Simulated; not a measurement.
Reactions of C2H8N2, SMILES `CCNN`.

Gas-phase electronic energies from the program, PBE0-D4/def2-TZVP geometries. CBS: MP2 limit from def2 TZ/QZ plus the TZ coupled-cluster correction, frozen cores. This one scheme is used for every species. Triplets are unrestricted, without spin–orbit coupling. Elements past krypton have def2 core potentials. For Sb outer-core shells are correlated without core-valence functions, which leaves a few kJ/mol of doubt a bond. One conformer a species, not always the lowest.

```
                                            reaction  CCSD(T)/CBS(def2) (eV)
             `CCNN` + `COB(O)O` → `COB(O)OC` + `CNN`                    0.66
`CCNN` + `[CH3][SbH][SH]` → `C[S][SbH][CH3]` + `CNN`                       ?
         `CCNN` + `CC(C)(C)N` → `CCNC(C)(C)C` + `NN`                    0.21
                                     `CCNN` → `CNNC`                    0.35
                  `CCNN` → `[CH2]` (triplet) + `CNN`                    4.58
               `CCNN` + `OB(F)F` → `CCOB(F)F` + `NN`                    0.25
                                   `CCNN` → `CC(N)N`                   -1.19
                                     `CCNN` → `CNCN`                       ?
                                     `CCNN` → `NCCN`                   -0.91
                           `CCNN` + H₂ → `CNN` + CH₄                       ?
```

Question: Fill in the missing values. (An estimate is asked.)

Answer: Computed: `CCNN` + `[CH3][SbH][SH]` → `C[S][SbH][CH3]` + `CNN`: +0.19 eV; `CCNN` → `CNCN`: -0.73 eV; `CCNN` + H₂ → `CNN` + CH₄: -0.63 eV.

Largest T1 diagnostic: 0.012, for `[CH3][SbH][SH]`.

Wall-clock times of runs on species here (2 to 22 atoms): PBE0-D4/def2-TZVP relaxation (18 runs), 0.15 to 75 s each on 2 to 4 threads, plus one NVIDIA H100 GPU for one of the runs; PBE0-D4/def2-TZVP vibrational analysis (16 runs), 0.15 s to 5.1 min each on 2 to 4 threads. They ran on various AMD EPYC, Arm Neoverse and Intel Xeon processors (where recorded). Some hosts and some GPUs were shared, so the times are rough. The program was a development build.
